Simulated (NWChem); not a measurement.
# GaH2SCl2F; SMILES of its parts S.[F][Ga]([Cl])[Cl]

```xyz
7

Ga     0.1651     0.1881     0.2622
F     -0.3345    -0.1502     1.9381
Cl    -0.2635     2.1533    -0.5072
Cl     1.8987    -0.9197    -0.4190
S     -1.6995    -1.3437    -0.6140
H     -0.7970    -2.3635    -0.7134
H     -1.9187    -1.5878     0.7131
```
Atoms are numbered in this order, from 1.

Computed with NWChem. Pople sets run with spherical d functions. The geometry was optimised at PBE-D3(BJ)/def2-SVP.

Q: Taking PBE0/6-311G** as the yardstick, which of these has the fewest basis functions while keeping “dipole (D)” within 0.05 D of it: PBE0/STO-3G; PBE0/6-31G*; PBE0/3-21G?

A: PBE0/6-31G*.
```csv
level,basis functions,dipole (D),relative time (rough)
PBE0/STO-3G,52,6.39,1
PBE0/3-21G,74,4.79,1
PBE0/6-31G*,104,4.53,4
PBE0/6-311G**,152,4.56,5
```

The yardstick is one finite set, not the basis-set limit.
